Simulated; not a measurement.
Reactions of C3H10OSi, SMILES `CCOC[SiH3]`.

Isolated molecules relaxed with PBE0-D4/def2-TZVP; ΔE leaves out vibrations. CBS: MP2 limit from def2 TZ/QZ plus the TZ coupled-cluster correction, frozen cores. This one scheme is used for every species. Functionals use def2-TZVPP. Open shells (•) are unrestricted, without spin–orbit coupling. One conformer a species, not always the lowest.

```
                                                                 reaction  ωB97M-V (kcal/mol)  r2SCAN-D4 (kcal/mol)  PBE-D4 (kcal/mol)  CCSD(T)/CBS(def2) (kcal/mol)
                `CCOC[SiH3]` + `C[SiH](N)O` → `C[SiH](N)O[SiH3]` + `CCOC`               -29.9                 -30.2              -26.9                         -30.3
                                            `CCOC[SiH3]` → `CC([SiH3])CO`               -10.8                 -10.3              -10.2                         -11.7
                                  `CCOC[SiH3]` + BH₃ → `BCOC[SiH3]` + CH₄               -10.7                 -12.1              -12.8                          -9.5
                           `CCOC[SiH3]` → `CCO[SiH3]` + `[CH2]` (triplet)                70.3                  64.3               73.9                          68.8
              `CCOC[SiH3]` + `FCOBO[SiH3]` → `[SiH3]OBO[SiH3]` + `CCOCCF`               -31.9                 -31.6              -28.3                         -33.5
                                 `CCOC[SiH3]` → `[CH2][SiH3]`• + `CC[O]`•                82.1                  73.7               80.2                          84.6
                                              `CCOC[SiH3]` → `CC[SiH2]CO`               -13.6                 -13.5              -13.7                         -13.9
                              `CCOC[SiH3]` + `BCS` → `BCSC[SiH3]` + `CCO`               -12.0                 -12.3              -12.5                         -13.1
`CCOC[SiH3]` + `C#CO[CH2][AlH][OH]` → `[OH][AlH][CH2]O[SiH3]` + `C#CCOCC`               -32.4                 -30.7              -28.5                         -34.5
              `CCOC[SiH3]` + `CB(O)[SiH3]` → `CB(O)[SiH2][SiH3]` + `CCOC`                -5.9                  -8.6               -9.7                          -7.0
```

Largest T1 diagnostic: 0.018, for `CC[O]`•.

Wall times of runs on species here (3 to 15 atoms): PBE-D4/def2-TZVPP single point (24 runs), 0.3 to 6 s each on 2 to 8 threads, plus one NVIDIA H100 GPU for one of the runs; r2SCAN-D4/def2-TZVPP single point (24 runs), 0.6 to 13 s each on 2 to 8 threads, plus one NVIDIA H100 GPU for one of the runs; PBE0-D4/def2-TZVP relaxation (24 runs), 0.85 s to 1.7 min each on 2 to 8 threads, plus one NVIDIA H100 GPU for one of the runs; CCSD(T)/def2-TZVPP single point (24 runs), 0.55 s to 15 min each on 2 to 8 threads, plus one NVIDIA H100 GPU for one of the runs. They ran on various AMD EPYC, Arm Neoverse and Intel Xeon processors (where recorded). Some hosts and some GPUs were shared, so the times are rough. The program was a development build.
